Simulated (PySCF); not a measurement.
Dipole moment and polarisability of `C#CC(F)(F)/C=N/[SiH3]`

Species: C4H5F2NSi.
Structure used (GFN2-xTB, normal-mode sample at 600 K), in Å, numbered top down from 1:
```xyz
13
C4H5F2NSi angstrom
C     -2.8860    1.0042   -0.8137
C     -2.0848    0.2291   -0.1544
C     -1.2609   -0.9036    0.0428
F     -1.9172   -1.7294    1.0145
F     -1.1085   -1.5366   -1.2367
C      0.1279   -0.6496    0.5580
N      0.9322   -0.1629   -0.2561
Si     2.5105    0.4414   -0.3192
H     -3.4328    1.8910   -0.9440
H      0.3182   -1.0037    1.6736
H      2.4004    1.9832   -0.2628
H      3.1156   -0.3594   -1.2306
H      3.1181    0.1184    1.1446
```

Level: CAM-B3LYP/def2-SVPD (PySCF), static field, nuclei fixed, core orbitals frozen in the response. The polarisability tensor in these axes (au):

```
x   103.82  -1.99   3.82
y    -1.99  78.65 -10.11
z     3.82 -10.11  77.43
```

Q: Diagonalise the tensor; give its mean and Δα, where Δα² is half the sum of the squared differences of the eigenvalues.

A: Principal values 67.86, 87.18 and 104.87 au; mean 86.64 au = 12.84 Å³ = 14.28 × 10⁻⁴⁰ C²·m²/J; Δα = 32.06 au (37 % of the mean).

Q: What is the dipole moment, and where does it point?

A: (0.81, 2.39, 0.10) D, 2.52 D in size, pointing from the negative to the positive side. Measured along this direction, the outermost atoms are F4 at the negative end and H11 at the positive end.

Q: How large is μ²/3kT at 298 K beside α?

A: In Gaussian units μ²/3kT = 51.62 Å³ against 12.84 Å³, a ratio of 4.02; the Debye molar polarisation (4π/3)N_A(α + μ²/3kT) is 162.6 cm³/mol, leaving out the vibrational part.

Q: Form Σ f/ω² (atomic units) for the 5 lowest TDDFT singlets, given as eV and f, and set it beside the mean polarisability, which is this sum over all singlets: 3.57, 0.0013; 4.60, 0.0070; 5.26, 0.0116; 5.59, 0.0140; 5.86, 0.0075.

A: They add up to 1.13 au, 1.3 % of the 86.64 au; the largest single term is 0.33 au, from the state at 5.59 eV. Terms in order: 0.07, 0.25, 0.31, 0.33, 0.16 au. Higher excitations give the rest. The strengths listed sum to 0.042.

Q: Refractivity n − 1 of an ideal gas of it at 400 K and 1 atm, from the electronic α?

A: N = p/kT = 1.8347 × 10¹⁹ cm⁻³, so n − 1 = 2π × N × 12.84 × 10⁻²⁴ cm³ = 1480 × 10⁻⁶ at long wavelengths, for an ideal gas.

Q: Directions of the eigenvectors, and the extent of the frame along each?

A: Largest value along (0.97, -0.15, 0.19), where the nuclei span 7.02 Å; middle along (0.24, 0.72, -0.65), 4.52 Å; least along (-0.04, 0.68, 0.73), 2.96 Å. The response follows the extents in order.

The geometry is no minimum: it is one classical normal-mode sample at 600 K about the GFN2-xTB minimum, 1.42 eV above it at that level.

These values come from a run that also computed excited states. Time: 67 s wall (grids of density and orbitals included). Hardware: an Arm Neoverse N1 with one thread, on a shared host.
